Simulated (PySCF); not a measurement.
Species: C2H8GeOSi2.
SMILES with atom numbers: `[O:1]=[CH:2][Si@@H:3]1[CH2:4][SiH2:5][GeH2:6]1` (hydrogens: H7 on C2; H8 on Si3; H9, H10 on C4; H11, H12 on Si5; H13, H14 on Ge6)

Computed, not measured: PySCF, PBE0-D3(BJ)/def2-SVP geometry optimisation, gas phase.

(1) What internal coordinates does the optimisation give?

## Answers

(1) 
```tsv
bond	length (bohr)	order
O1=C2	2.284	double
C2–Si3	3.642	single
Si3–C4	3.583	single
C4–Si5	3.611	single
Si5–Ge6	4.546	single
Si3–Ge6	4.543	single
C2–H7	2.128	single
Si3–H8	2.829	single
C4–H9	2.085	single
C4–H10	2.081	single
Si5–H11	2.816	single
Si5–H12	2.828	single
Ge6–H13	2.911	single
Ge6–H14	2.904	single
```

Orders are formal, as drawn. A selection of angles:
```tsv
angle	degrees
O1–C2–Si3	120.3
O1–C2–H7	119.8
Si3–C2–H7	119.8
C2–Si3–C4	106.2
C2–Si3–Ge6	103.7
C2–Si3–H8	110.5
C4–Si3–Ge6	90.4
C4–Si3–H8	118.9
Ge6–Si3–H8	124.3
Si3–C4–Si5	99.0
Si3–C4–H9	110.2
Si3–C4–H10	114.5
Si5–C4–H9	108.7
Si5–C4–H10	115.4
H9–C4–H10	108.6
C4–Si5–Ge6	90.0
C4–Si5–H11	112.8
C4–Si5–H12	113.7
Ge6–Si5–H11	113.2
Ge6–Si5–H12	116.9
H11–Si5–H12	109.3
Si5–Ge6–H13	114.5
Si5–Ge6–H14	121.6
Si3–Ge6–Si5	74.0
Si3–Ge6–H13	114.9
Si3–Ge6–H14	118.5
H13–Ge6–H14	109.6
```

Dihedral angles: O1–C2–Si3–C4 19° (synperiplanar); C2–Si3–C4–Si5 -83° (synclinal); Si3–C4–Si5–Ge6 -21° (synperiplanar); C4–Si5–Ge6–Si3 17° (synperiplanar); C2–Si3–Ge6–Si5 89° (synclinal).

Of the pairs four or more bonds apart, O1···Si5 is among the closest relative to their van der Waals radii: 3.51 Å, 97 % of the sum of Bondi's values. Si5 (SiH2 silicon) has angles from 90.0° to 116.9°. Si3 (SiH silicon) has angles from 90.4° to 124.3°. Ge6 (germanium bonded to 2 Si and 2 H) has angles from 74.0° to 121.6°. The 4-membered ring Si3–C4–Si5–Ge6 has internal angles of 74.0° to 99.0°; it is puckered, 0.17 Å rms from its mean plane, widest ring torsion 21°. The 3 C–Si bonds span 1.896 Å (Si3–C4, drawn single) to 1.927 Å (C2–Si3, drawn single), a spread of 0.031 Å.

Point group: C1 (no symmetry element, even within 0.4 Å). PBE0-D3(BJ)/def2-SVP frequencies: not computed here. One conformer, not necessarily the lowest.

Run time: the PBE0-D3(BJ)/def2-SVP geometry optimisation behind this (14 atoms in its input) needed 1.9 min of wall time on one thread of Arm Neoverse V2, with a peak memory of 0.66 GiB. The host was shared, so the time is rough.
